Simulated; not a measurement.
Values are calculated unless marked as measured or tabulated.
All-electron atom: the thorium ion Th2+ in [Rn] 5f(up 0.625, down 0.375) 6d(up 0.5, down 0.5) (fractional occupations, a model configuration).

Code: a radial shooting solver on a logarithmic mesh with Libxc functionals. Model: scalar-relativistic Kohn-Sham, PBEsol, spin-polarised, spherical densities, finite nucleus; Fermi nuclear charge, rms radius 5.7848 fm.

Energy parts (Ry):
| part | energy |
|---|---|
| total | -52852.4988 |
| kinetic | 61530.2266 |
| electron-nucleus | -133178.4914 |
| Hartree | 19689.0869 |
| exchange-correlation | -893.3209 |

Orbitals (lengths in bohr, moments of r in powers of bohr):
\begin{tabular}{lrrrrr}
orbital & occ. & eigenvalue (Ry) & <r^4> & <r^2> & <1/r> \\ \hline
1s up & 1 & -8076.267 & 2.204e-07 & 0.0002787 & 117.9 \\
1s down & 1 & -8076.267 & 2.204e-07 & 0.0002787 & 117.9 \\
2s up & 1 & -1498.355 & 0.00003050 & 0.004176 & 27.77 \\
2s down & 1 & -1498.355 & 0.00003050 & 0.004176 & 27.77 \\
2p up & 3 & -1255.125 & 0.00002715 & 0.003690 & 23.48 \\
2p down & 3 & -1255.125 & 0.00002715 & 0.003690 & 23.48 \\
3s up & 1 & -375.9988 & 0.001078 & 0.02675 & 10.26 \\
3s down & 1 & -375.9975 & 0.001078 & 0.02675 & 10.26 \\
3p up & 3 & -308.0454 & 0.001265 & 0.02844 & 9.043 \\
3p down & 3 & -308.0442 & 0.001265 & 0.02844 & 9.043 \\
3d up & 5 & -246.8319 & 0.0009745 & 0.02364 & 8.412 \\
3d down & 5 & -246.8309 & 0.0009745 & 0.02364 & 8.412 \\
4s up & 1 & -94.95672 & 0.02211 & 0.1243 & 4.468 \\
4s down & 1 & -94.95586 & 0.02211 & 0.1243 & 4.468 \\
4p up & 3 & -72.72398 & 0.03042 & 0.1443 & 3.952 \\
4p down & 3 & -72.72324 & 0.03042 & 0.1443 & 3.952 \\
4d up & 5 & -49.59424 & 0.03865 & 0.1582 & 3.569 \\
4d down & 5 & -49.59345 & 0.03865 & 0.1582 & 3.569 \\
4f up & 7 & -24.82204 & 0.04689 & 0.1610 & 3.221 \\
4f down & 7 & -24.82083 & 0.04688 & 0.1610 & 3.221 \\
5s up & 1 & -21.40156 & 0.4161 & 0.5442 & 1.994 \\
5s down & 1 & -21.39726 & 0.4159 & 0.5441 & 1.994 \\
5p up & 3 & -14.62341 & 0.6880 & 0.6928 & 1.723 \\
5p down & 3 & -14.61746 & 0.6875 & 0.6926 & 1.724 \\
5d up & 5 & -7.32021 & 1.488 & 0.9882 & 1.415 \\
5d down & 5 & -7.31212 & 1.487 & 0.9878 & 1.416 \\
5f up & 0.625 & -1.01364 & 25.11 & 3.368 & 0.8156 \\
5f down & 0.375 & -1.00448 & 25.47 & 3.386 & 0.8145 \\
6s up & 1 & -4.11654 & 10.29 & 2.681 & 0.8466 \\
6s down & 1 & -4.10638 & 10.30 & 2.683 & 0.8463 \\
6p up & 3 & -2.50283 & 23.93 & 4.031 & 0.6788 \\
6p down & 3 & -2.49432 & 24.02 & 4.036 & 0.6783 \\
6d up & 0.5 & -1.01076 & 137.0 & 9.264 & 0.4434 \\
6d down & 0.5 & -1.00576 & 138.4 & 9.306 & 0.4424 \\
\end{tabular}

The highest occupied level is 5f down at -13.667 eV. The spin density at the nucleus is -0.779 e/bohr^3 (1s 0.002, 2s -0.043, 3s -0.318, 4s 0.296, 5s -1.666, 6s 0.950). Summed over all electrons, <r^2> = 62.79 bohr^2, which gives a Langevin (diamagnetic) susceptibility term of -49.7 x 10^-6 cm^3/mol. The electron density at the nucleus is 5.72e+06 e/bohr^3 (large components only). Spin moment in Bohr magnetons: 0.25.

The calculation behind this took 0.27 s of wall time on one thread (processor not recorded).
